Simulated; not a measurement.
Someone proposes this structure and relaxes it. [Ga(OH)2]+, start shape: bent 120.

```xyz
5

Ga     0.1758     0.0000    -0.8745
O      1.8916     0.0000     0.1161
H      1.8071     0.0000     1.0824
O     -1.5399     0.0000     0.1161
H     -2.3345     0.0000    -0.4402
```
Charge +1, spin multiplicity 1.

### Question
Where does a relaxation with PBE/def2-TZVP, restricted take it?

### Answer
After 8 energy evaluations the energy has fallen by 41.5 kcal/mol and the intended bonds are there, in a shape that is linear. The end point (C2h): first-order saddle, 186i cm⁻¹. The lowest imaginary mode moves mainly H5, H3. The symmetry of the start probably held the run here.
Displaced along the imaginary mode, the structure relaxes by a further 0.71 kcal/mol and now the bonds are those of the previous point, in a shape that is bent, 168° (now against before: sorted bond angles differing by up to 12°). The end point (C2): minimum.

Final geometry:
```xyz
5

Ga     0.0000     0.0332     0.0002
O      1.7061     0.2178     0.1131
H      2.1795    -0.4077     0.7019
O     -1.7062     0.2178    -0.1132
H     -2.1793    -0.4078    -0.7022
```

Bonds are judged by distance (1.2 times the sum of covalent radii, 1.32 for bridging hydrogen, 1.5 where pieces are held stiffly; atoms across a flat four-ring of two O, N, S or halogen bridges, and doubly bridged s-block atoms, are not joined).
